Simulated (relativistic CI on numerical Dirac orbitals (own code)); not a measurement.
# Line list: Forbidden lines, Cn LI

Calculated at this level of theory: Dirac-Coulomb-Breit CI, KLI orbitals optimised for each configuration, a model potential for QED, unscaled Slater integrals (own radial code, finite nucleus).

Configurations in the expansion (outside the closed core [Kr] 4d10): 4f14 5s2, 4f14 5s 5p, 4f14 5s 5d, 4f14 5s 5f, 4f14 5s 5g, 4f14 5p 5d, 4f13 5s2 5p, 4f14 5p2, 4f13 5p3, 4f14 5d2, 4f13 5p 5d2, 4f14 5f2, 4f13 5p 5f2, 4f14 5p 5f, 4f13 5p2 5f. Double excitations out of closed p, d and f shells are left out; levels of such configurations are missing from the list, as are those of other unlisted configurations, and high levels can miss mixing partners.

| λ vac (Å) | Lower | Upper | Type | A (s⁻¹) | gf | Branching (%) |
| --- | --- | --- | --- | --- | --- | --- |
| 15.234 | 4f14 5p2 3P_0 [4] | 4f13 5p3 3F_2 [57] | E2 | 2.65e+08 | 4.62e-05 | n/a |
| 15.340 | 4f14 5s2 1S_0 [1] | 4f13 5s2 5p 3F_2 [29] | E2 | 2.29e+08 | 4.03e-05 | 39.2 |
| 15.950 | 4f14 5p2 3P_1 [9] | 4f13 5p3 3F_3 [78] | E2 | 8.94e+08 | 2.39e-04 | n/a |
| 16.009 | 4f14 5p2 1D_2 [10] | 4f13 5p3 3F_4 [77] | E2 | 1.32e+08 | 4.56e-05 | n/a |
| 16.017 | 4f14 5p2 3P_0 [4] | 4f13 5p3 3D_2 [46] | E2 | 9.96e+08 | 1.91e-04 | n/a |
| 16.121 | 4f14 5s2 1S_0 [1] | 4f13 5s2 5p 1D_2 [22] | E2 | 9.56e+08 | 1.86e-04 | 72.5 |
| 22.758 | 4f14 5p2 3P_1 [9] | 4f13 5p3 3F_3 [58] | E2 | 5.16e+07 | 2.80e-05 | n/a |
| 22.825 | 4f14 5p2 3P_1 [9] | 4f13 5p3 3F_2 [57] | E2 | 8.49e+07 | 3.32e-05 | n/a |
| 22.826 | 4f14 5p2 1D_2 [10] | 4f13 5p3 3F_3 [58] | E2 | 6.78e+07 | 3.71e-05 | n/a |
| 22.956 | 4f14 5p2 1D_2 [10] | 4f13 5p3 3G_4 [56] | E2 | 1.25e+08 | 8.91e-05 | n/a |
| 23.000 | 4f14 5p2 3P_1 [9] | 4f13 5p3 3D_1 [55] | E2 | 1.01e+08 | 2.40e-05 | n/a |
| 43.786 | 4f13 5s2 5p 3D_3 [7] | 4f13 5s2 5p 3F_4 [24] | E2 | 2.75e+07 | 7.11e-05 | 18.6 |
| 43.786 | 4f13 5s2 5p 3D_3 [7] | 4f13 5s2 5p 3F_4 [24] | M1 | 3.60e+07 | 9.30e-05 | 24.4 |
| 43.817 | 4f13 5s2 5p 3G_3 [11] | 4f13 5s2 5p 3F_3 [30] | E2 | 3.71e+07 | 7.48e-05 | 24.0 |
| 43.817 | 4f13 5s2 5p 3G_3 [11] | 4f13 5s2 5p 3F_3 [30] | M1 | 4.80e+07 | 9.66e-05 | 31.0 |
| 43.889 | 4f13 5s2 5p 3G_4 [8] | 4f13 5s2 5p 3F_4 [24] | E2 | 3.37e+07 | 8.77e-05 | 22.9 |
| 43.889 | 4f13 5s2 5p 3G_4 [8] | 4f13 5s2 5p 3F_4 [24] | M1 | 5.02e+07 | 1.30e-04 | 34.0 |
| 44.086 | 4f13 5s2 5p 3D_3 [7] | 4f13 5s2 5p 1F_3 [23] | M1 | 6.42e+07 | 1.31e-04 | 23.7 |
| 44.131 | 4f13 5s2 5p 3F_2 [12] | 4f13 5s2 5p 3F_3 [30] | M1 | 3.77e+07 | 7.71e-05 | 24.3 |
| 44.191 | 4f13 5s2 5p 3G_4 [8] | 4f13 5s2 5p 1F_3 [23] | E2 | 4.51e+07 | 9.25e-05 | 16.7 |
| 44.312 | 4f13 5s2 5p 3G_3 [11] | 4f13 5s2 5p 3G_4 [28] | M1 | 8.54e+07 | 2.26e-04 | 59.6 |
| 44.355 | 4f13 5s2 5p 3D_3 [7] | 4f13 5s2 5p 1D_2 [22] | M1 | 8.49e+07 | 1.25e-04 | 6.4 |
| 44.383 | 4f13 5s2 5p 3F_2 [12] | 4f13 5s2 5p 3F_2 [29] | M1 | 6.57e+07 | 9.70e-05 | 11.3 |
| 44.461 | 4f13 5s2 5p 3G_4 [8] | 4f13 5s2 5p 1D_2 [22] | E2 | 5.24e+07 | 7.76e-05 | 4.0 |
| 44.487 | 4f13 5s2 5p 3D_3 [7] | 4f13 5s2 5p 3G_5 [21] | E2 | 4.08e+07 | 1.33e-04 | 28.8 |
| 44.594 | 4f13 5s2 5p 3G_4 [8] | 4f13 5s2 5p 3G_5 [21] | M1 | 8.46e+07 | 2.77e-04 | 59.5 |
| 44.633 | 4f13 5s2 5p 3F_2 [12] | 4f13 5s2 5p 3G_4 [28] | E2 | 3.80e+07 | 1.02e-04 | 26.6 |
| 45.371 | 4f13 5p3 3G_5 [45] | 4f13 5p3 5F_5 [76] | M1 | 1.12e+08 | 3.79e-04 | n/a |
| 45.840 | 4f14 5s 5p 3P°_1 [3] | 4f14 5s 5p 3P°_2 [5] | E2 | 3.39e+07 | 5.34e-05 | 24.2 |
| 45.840 | 4f14 5s 5p 3P°_1 [3] | 4f14 5s 5p 3P°_2 [5] | M1 | 8.14e+07 | 1.28e-04 | 58.1 |

Terms are leading LS components. Brackets give the number of a level in order of energy, since labels repeat. The list gives strong lines, with weight on those to low levels, among the lowest 200 of 1752 levels, so that lines to higher ones, which can be the strongest, are missing. Levels whose partners in the same complex of configurations lie outside the list can be far off, and so can their lines. Rates are taken at the computed energies, electric ones in the length gauge.

At this charge energies of transitions that change n are usually good to better than 1 %, and those within a shell (Δn = 0) to a few per cent.

(1) From the table, what is the radiative lifetime of 4f13 5s2 5p 3F_4?

Results:

(1) The listed rates from this level add up to about 1.47e+08 s⁻¹, 100 % of its decay; with all channels τ = 6.79e-09 s.

LS names give the leading component of a level, which can be under half, so a name can repeat, a term be missing and a line seem to break the LS rules.

The calculation behind this needed 1.9 s of wall time on one thread of Arm Neoverse V2. The host was shared with other jobs.
